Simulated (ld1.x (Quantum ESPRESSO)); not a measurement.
## Pseudopotential generation for tellurium: TM, BP86, scalar-relativistic.

Te, norm-conserving Troullier–Martins (Kleinman–Bylander form), made with ld1.x (Quantum ESPRESSO) 7.5 (BP86, scalar-relativistic). Core [Kr] 4d10, reference 5s2 5p4. Waves: 5s (bound): rc 1.85 bohr; 5p (bound): rc 2.30 bohr. Local part: all-electron potential smoothed inside 1.55 bohr (lloc = -1). Core correction: Bessel-smoothed model core inside 1.00 bohr.

All-electron outer shells of the reference configuration (BP86, scalar-relativistic, ld1.x):

| shell | level (eV) | outermost node (bohr) | outermost maximum (bohr) |
| --- | --- | --- | --- |
| 4p | -114.48 | 0.38 | 0.74 |
| 4d | -41.73 | 0.36 | 0.81 |
| 5s | -15.25 | 0.91 | 1.80 |
| 5p | -6.07 | 1.00 | 2.17 |

Calculated quality:

```
Cutoffs needed           : 30 Ry and 40 Ry (the cutoffs (Ry, on a coarse ladder) from which the occupation-weighted sum of valence levels, in a spherical-Bessel basis at the reference potential, stays within 10 and 1 mRy of its value at 400 Ry)
Ghost test               : ghost states, extra bound levels that the all-electron valence spectrum of the same l lacks: s at -64.3 eV, d at -7.5 eV; a true bound ghost makes a file unfit for plane-wave use (spherical-Bessel basis up to 400 Ry, 20 bohr box)
Largest excitation error : -253 meV (all-electron minus pseudo) for 5s2 5p0, out of 7 test configurations
```

Generation and tests took about 2.8 s on one core of a shared server CPU.
